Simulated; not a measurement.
Basis-set extrapolation for `CC(F)C(F)(F)CF` (PBE0-D4/def2-TZVP geometry, frozen core, the Gaussian-basis code of the program). Multiplicity 1, RHF reference.

```csv
,def2-TZVPP,def2-QZVPP
HF,-552.959387,-552.983222
MP2 correlation,-1.661025,-1.801989
CCSD(T) correlation,-1.754321,not run
```

Energies in hartree. Use E(X) = E(∞) + A·exp(−7.88·√X) for Hartree–Fock and E(X) = E(∞) + B·X^(−2.97) for correlation, with X = 3 and 4, and add CCSD(T) minus MP2 of the smaller set to the MP2 limit.

Problem. What is the CCSD(T) energy at the basis-set limit?

Solution. HF limit: -552.983222 + (-0.023835) × 0.13774 = -552.98651. MP2 limit: -1.801989 + (-0.140964) × 0.74074 = -1.90641. Higher-order term: -1.754321 − (-1.661025) = -0.09330. Total: -554.98622 hartree, 7.42 eV below CCSD(T)/def2-TZVPP.

Wall-clock time of a run on this molecule: CCSD(T)/def2-TZVPP single point, 30 s. It ran on one NVIDIA H100 GPU, with 2 threads of AMD EPYC 7R13. Shared host and GPU; development build.
